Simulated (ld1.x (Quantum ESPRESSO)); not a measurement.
**PBEsol ultrasoft dataset for americium, scalar-relativistic all-electron reference.**

ld1.x (Quantum ESPRESSO) 7.5 was run on this input:

```
&input
   title='Am', zed=95., rel=1, dft='PBESOL', iswitch=3,
   config='[Rn] 5f7 6d0 7s2 7p0',
   nld=4, rlderiv=3.90, eminld=-6.0, emaxld=5.0, deld=0.02
 /
 &inputp
   pseudotype=3, tm=.true., lloc=-1, rcloc=1.55,
   nlcc=.false.,
   which_augfun='PSQ', rmatch_augfun_nc=.true.,
   file_pseudopw='Am.UPF', file_wfcaegen='ae.wfc', file_wfcncgen='nc.wfc', file_beta='beta', file_chi='chi', file_wfcusgen='us.wfc'
 /
8
6S  1  0   2.00   0.00  1.75  2.10  0.0
7S  2  0   2.00   0.00  1.75  2.10  0.0
6P  2  1   6.00   0.00  2.75  3.60  0.0
7P  3  1   0.00   0.00  2.75  3.60  0.0
6D  3  2   0.00   0.00  2.55  3.05  0.0
6D  3  2   0.00   4.40  2.55  3.05  0.0
5F  4  3   7.00   0.00  1.15  1.60  0.0
5F  4  3   0.00   0.55  1.15  1.60  0.0
 &test
   configts(1)='5f7 6s2 6p6 6d0 7s2 7p0'
 /
```

Command:

```bash
ld1.x < Am.in > Am.out
```

Resulting log (shortened: banner, matrices, multipoles, cross overlaps and the repeated all-electron block are left out):

```
[... start of the log left out ...]
     s(4D/4D) =  1.000000  <r> =   0.3406  <r2> =    0.1334  r(max) =   0.3154
     s(6S/6S) =  1.000000  <r> =   1.3846  <r2> =    2.1439  r(max) =   1.2632
     s(5D/5D) =  1.000000  <r> =   0.8243  <r2> =    0.7718  r(max) =   0.7472
     s(4F/4F) =  1.000000  <r> =   0.3339  <r2> =    0.1300  r(max) =   0.2715
     s(6P/6P) =  1.000000  <r> =   1.7453  <r2> =    3.4418  r(max) =   1.5237
     s(5F/5F) =  1.000000  <r> =   1.3664  <r2> =    2.4197  r(max) =   0.9595
     s(6D/6D) =  1.000000  <r> =   3.6951  <r2> =   17.0927  r(max) =   2.4501
     s(7S/7S) =  1.000000  <r> =   4.0547  <r2> =   18.6711  r(max) =   3.4336
     s(7P/7P) =  1.000000  <r> =   6.3425  <r2> =   46.6379  r(max) =   5.0588

     ------------------------ End of All-electron run ------------------------

     --------------------- Generating US pseudopotential ---------------------

      Generating local potential from pseudized AE potential:
      Matching radius rcloc =   1.5500

      Local pseudo, rcloc= 1.562 Estimated cut-off energy=    10.33 Ry
      Wfc-us  6S rcutus= 2.109  Estimated cut-off energy=    12.37 Ry
      Wfc-us  7S rcutus= 2.109  Estimated cut-off energy=    24.39 Ry
      Wfc-us  6P rcutus= 3.565  Estimated cut-off energy=     7.05 Ry
      Wfc-us  7P rcutus= 3.565  Estimated cut-off energy=    13.16 Ry
      Wfc-us  6D rcutus= 3.068  Estimated cut-off energy=    11.97 Ry
      Wfc-us  6D rcutus= 3.068  Estimated cut-off energy=    13.66 Ry
      Wfc-us  5F rcutus= 1.602  Estimated cut-off energy=    61.54 Ry
      Wfc-us  5F rcutus= 1.602  Estimated cut-off energy=    66.71 Ry

     Q pseudized with Bessel functions
     Expected ecutrho=     414.3970 due to l1=  3   l2=  3

 %%%%%%%%%%%%%%%%%%%%%%%%%%%%%%%%%%%%%%%%%%%%%%%%%%%%%%%%%%%%%%%%%%%%%%%%%%%%%%
     Error in routine chargeps (1):
     negative rho
 %%%%%%%%%%%%%%%%%%%%%%%%%%%%%%%%%%%%%%%%%%%%%%%%%%%%%%%%%%%%%%%%%%%%%%%%%%%%%%

     stopping ...
```

The run stopped because the spherical valence density built from the smooth waves and the augmentation charge turned negative at some radius.

The run took about 0.28 s on one core of a shared server CPU.
